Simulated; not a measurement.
Values are calculated unless marked as measured or tabulated.
Species: Cm95+. Configuration: 1s1.

Level of theory: Dirac Kohn-Sham, PBE, spin-unpolarised, spherical densities, point nucleus (a radial shooting solver on a logarithmic mesh with Libxc functionals).

Energy parts (hartree):
part                       energy
total                  -5372.1751
kinetic                 7530.6784
electron-nucleus      -12908.8005
Hartree                   38.0807
exchange-correlation     -32.1337

Orbitals (lengths in bohr, moments of r in powers of bohr):
[
 {"orbital": "1s1/2", "occ.": "1", "eigenvalue (hartree)": "-5342.259", "<r^2>": "0.0002262", "<r>": "0.01266"}
]

The highest occupied level is 1s1/2 at -145370 eV. For comparison, the ionisation energy in NIST's Atomic Spectra Database is 145740 eV (theoretical). In exact Kohn-Sham theory the highest level is minus the ionisation energy, but local and semilocal functionals leave it too shallow, through self-interaction and a potential that decays too fast; potentials with the right tail come closer. The density falls to 0.001 e/bohr^3 at r = 0.10 bohr. Summed over all electrons, <r^2> = 0.0002262 bohr^2, which gives a Langevin (diamagnetic) susceptibility term of -0.000179 x 10^-6 cm^3/mol.

Beside tabulated values, note that spin-unpolarised runs miss the spin-polarisation part of the exchange energy of open shells.

Timing: the calculation behind this took 0.01 s (wall time) on one thread (processor not recorded).
